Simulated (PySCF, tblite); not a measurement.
Complex of gallane and methanol

A gas-phase complex of gallane and methanol; neutral, singlet. The structure comes from a short search (6 tight-binding starts) and was relaxed by PBE0-D3(BJ)/def2-SVPD; another way of binding may lie lower. No frequency run checks that it is a minimum.

```csv
part,name,SMILES,atoms,charge,multiplicity
1,gallane,[GaH3],1–4,0,1
2,methanol,CO,5–10,0,1
```

| atom | part | x (Å) | y (Å) | z (Å) |
| --- | --- | --- | --- | --- |
| Ga1 | 1 | -0.158 | -0.283 | -0.147 |
| H2 | 1 | 0.892 | -0.673 | -1.263 |
| H3 | 1 | 0.197 | -0.609 | 1.356 |
| H4 | 1 | -1.230 | 0.818 | -0.485 |
| C5 | 2 | -1.761 | -2.409 | -1.728 |
| O6 | 2 | -1.432 | -2.010 | -0.403 |
| H7 | 2 | -0.873 | -2.772 | -2.265 |
| H8 | 2 | -2.146 | -1.518 | -2.236 |
| H9 | 2 | -2.541 | -3.182 | -1.709 |
| H10 | 2 | -1.098 | -2.753 | 0.110 |

| contact | kind (by geometry) | distance (Å) | angle (°) |
| --- | --- | --- | --- |
| Ga1···O6 | coordination | 2.160 | - |

Interaction energies are complex less parts, with the parts frozen as they stand in it; counterpoise-corrected, in kcal/mol (PySCF).

Problem. Give the interaction energy at each level run.

Solution. 
```tsv
level	interaction	superposition error removed
wB97M-D3(BJ)/def2-TZVPD	-17.67	-0.30
PBE0-D3(BJ)/def2-TZVPD	-18.26	-0.32
```

Problem. What holds them together? Decompose the wB97M-D3(BJ)/def2-TZVPD energy: frozen parts, their antisymmetrised product, then relaxation.

Solution. electrostatic -37.6, Pauli repulsion +39.3, orbital relaxation -17.9, dispersion correction -1.7 kcal/mol, which sum to the value before the counterpoise correction; the Pauli term holds the exchange-correlation of the frozen density too. Of the attraction, 66 % is electrostatic, 31 % is orbital relaxation, 3 % is dispersion correction.

The parts were also relaxed and run alone, at the levels used for the complex: shieldings by PBE0/pcSseg-2; core levels by delta-SCF with SCAN, pcX-2 on the ionised atom and pcseg-1 elsewhere, spin-free X2C.

Values alone: shielding of Ga1 (ppm): 1152.8; shielding of O6 (ppm): 328.4; C5 1s core level (eV): 292.45; O6 1s core level (eV): 539.01.

Problem. What does binding change?

Solution. 
```json
{"property": "shielding of Ga1 (ppm)", "alone": "1152.8", "in the complex": "1434.9", "change": "+282.1"}
{"property": "shielding of O6 (ppm)", "alone": "328.4", "in the complex": "323.0", "change": "-5.4"}
{"property": "C5 1s core level (eV)", "alone": "292.45", "in the complex": "293.34", "change": "+0.89"}
{"property": "O6 1s core level (eV)", "alone": "539.01", "in the complex": "540.46", "change": "+1.45"}
```

Shieldings and excitations lack spin-orbit coupling, which matters at and next to atoms heavier than Zn.

The 4 runs behind this took 2.1 min in all, one thread each of Arm Neoverse V1 on a shared host, launched as `OMP_NUM_THREADS=1 python cluster_run.py task.json out`.
